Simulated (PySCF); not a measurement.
C3H6BFO2, SMILES C=C(OC)B(O)F. Atoms are numbered in the order given.

```xyz
13

C     -1.6402    -0.6060     0.0000
C     -0.3321    -0.2932     0.0000
O      0.6983    -1.1798     0.0000
C      0.3804    -2.5489     0.0000
B      0.1482     1.2070     0.0000
O     -0.7574     2.2129     0.0000
F      1.4545     1.4978     0.0000
H     -2.3673     0.2082     0.0000
H     -2.0246    -1.6287     0.0000
H      1.3309    -3.0992     0.0000
H     -0.2022    -2.8280    -0.8973
H     -0.2022    -2.8280     0.8973
H     -0.3422     3.0838     0.0000
```
Charge 0, spin multiplicity 1.

Coordinates come from a ωB97X-D3(BJ)/def2-SVP optimisation. The structure was generated by enumeration, and PubChem lists no compound with its InChIKey, so it may never have been made. Other conformers were not sampled.

These are r2SCAN/def2-TZVP (PySCF) values and carry that method's errors.

ESP charges are fitted to the potential on shells at 1.4 to 2.0 van der Waals radii. Atomic charges (e):

| atom | meta-Löwdin | ESP fit |
|---|---|---|
| C1 | -0.33 | -0.69 |
| C2 | 0.08 | 0.35 |
| O3 | -0.31 | -0.25 |
| C4 | … | -0.25 |
| B5 | … | 0.48 |
| O6 | … | -0.66 |
| F7 | -0.31 | -0.29 |
| H8 | … | 0.24 |
| H9 | … | 0.22 |
| H10 | 0.13 | 0.15 |
| H11 | 0.11 | 0.12 |
| H12 | 0.11 | 0.12 |
| H13 | … | 0.46 |

Problem. Complete the blanks. (The exact figures need the calculation; the answer reports its results.)

Solution. 
- C4, meta-Löwdin: -0.13
- B5, meta-Löwdin: 0.54
- O6, meta-Löwdin: -0.51
- H8, meta-Löwdin: 0.14
- H9, meta-Löwdin: 0.12
- H13, meta-Löwdin: 0.36

Problem. Give the Mayer and Wiberg (Löwdin basis) orders of the bonds. (The exact figures need the calculation; the answer reports its results.)

Solution. 
```json
[
 {"bond": "C1–C2", "Mayer": "1.71", "Wiberg": "1.96"},
 {"bond": "C2–O3", "Mayer": "1.03", "Wiberg": "1.56"},
 {"bond": "O3–C4", "Mayer": "0.94", "Wiberg": "1.47"},
 {"bond": "C2–B5", "Mayer": "1.01", "Wiberg": "1.09"},
 {"bond": "B5–O6", "Mayer": "1.35", "Wiberg": "2.01"},
 {"bond": "B5–F7", "Mayer": "1.16", "Wiberg": "2.03"},
 {"bond": "C1–H8", "Mayer": "0.95", "Wiberg": "0.87"},
 {"bond": "C1–H9", "Mayer": "0.96", "Wiberg": "0.88"},
 {"bond": "C4–H10", "Mayer": "0.98", "Wiberg": "0.93"},
 {"bond": "C4–H11", "Mayer": "0.96", "Wiberg": "0.93"},
 {"bond": "C4–H12", "Mayer": "0.96", "Wiberg": "0.93"},
 {"bond": "O6–H13", "Mayer": "0.87", "Wiberg": "0.94"}
]
```
